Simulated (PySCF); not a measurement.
Geometry:
```
atom   x (Å)   y (Å)   z (Å)
 Ru1   0.095   0.749   1.241
  C2  -0.269   1.961   3.124
  C3   0.837   1.106   3.349
  C4   0.383  -0.252   3.248
  C5  -1.013  -0.217   2.976
  C6  -1.421   1.139   2.881
  H7  -0.252   3.049   3.144
  H8   1.856   1.423   3.569
  H9   0.986  -1.145   3.401
 H10  -1.654  -1.084   2.829
 H11  -2.434   1.492   2.697
 C12   1.741   0.543   0.416
 O13   2.788   0.435  -0.042
 C14  -0.440   1.969  -0.043
 O15  -0.787   2.760  -0.800
 C16  -0.706  -0.829   0.027
 C17  -0.274  -0.901  -1.395
 C18  -0.971  -0.221  -2.405
 C19  -0.554  -0.274  -3.733
 C20   0.574  -1.013  -4.087
 C21   1.273  -1.703  -3.098
 C22   0.853  -1.648  -1.772
 H23  -1.799  -0.714   0.086
 H24  -0.424  -1.753   0.553
 H25  -1.859   0.361  -2.143
 H26  -1.117   0.267  -4.498
 H27   0.904  -1.054  -5.128
 H28   2.155  -2.293  -3.362
 H29   1.410  -2.195  -1.006
```

Geometry: PBE0-D3(BJ)/def2-SVP; GIAO absolute shieldings from PySCF 2.14.0 with density-fitted response routines, gas phase, scalar relativity only through the core potential, averaged over equivalent atoms.

At PBE0/pcSseg-1 (def2-TZVP on Ru) (372 basis functions):
```json
{"atoms": "C12/C14", "σ (ppm)": "-41.5"}
{"atoms": "C17", "σ (ppm)": "27.0"}
{"atoms": "C19/C21", "σ (ppm)": "50.5"}
{"atoms": "C18/C22", "σ (ppm)": "51.3"}
{"atoms": "C20", "σ (ppm)": "55.6"}
{"atoms": "C2/C3/C4/C5/C6", "σ (ppm)": "92.4"}
{"atoms": "C16", "σ (ppm)": "167.7"}
{"atoms": "H26/H28", "σ (ppm)": "23.96"}
{"atoms": "H25/H29", "σ (ppm)": "24.01"}
{"atoms": "H27", "σ (ppm)": "24.20"}
{"atoms": "H7/H8/H9/H10/H11", "σ (ppm)": "26.27"}
{"atoms": "H23/H24", "σ (ppm)": "28.71"}
{"atoms": "O13/O15", "σ (ppm)": "-71.6"}
```

Task: What do these become at B3LYP/pcSseg-1 (def2-TZVP on Ru)?

Result: 
```tsv
atoms	σ at B3LYP/pcSseg-1 (def2-TZVP on Ru)	change
C12/C14	-47.0	-5.5
C17	20.1	-6.9
C19/C21	44.9	-5.6
C18/C22	45.6	-5.7
C20	50.0	-5.6
C2/C3/C4/C5/C6	86.3	-6.1
C16	160.0	-7.7
H26/H28	24.22	+0.26
H25/H29	24.26	+0.25
H27	24.44	+0.24
H7/H8/H9/H10/H11	26.46	+0.19
H23/H24	28.80	+0.09
O13/O15	-73.1	-1.5
```

The largest change is at C16 (carbon bonded to C, Ru, 2 H). Cost: 372 basis functions. The order of the carbon signals is the same at both levels.

Ru is described by an effective core potential, so it has no shielding of its own here; spin–orbit effects on the atoms bonded to it, which can be large, are absent, and the values of these neighbours are rough. The averaged C atoms aren't alike in the static structure (σ from 74 to 101 ppm); the average presumes fast exchange among these sites.

Wall times with 29 atoms in the input: B3LYP/pcSseg-1 Ru:def2-TZVP NMR shielding, 91 s; PBE0/pcSseg-1 Ru:def2-TZVP NMR shielding, 2 min. They ran on 2 threads of Intel Xeon 6975P-C. Each time covers all that its run computed. The hosts were shared with other jobs, which can slow a run.
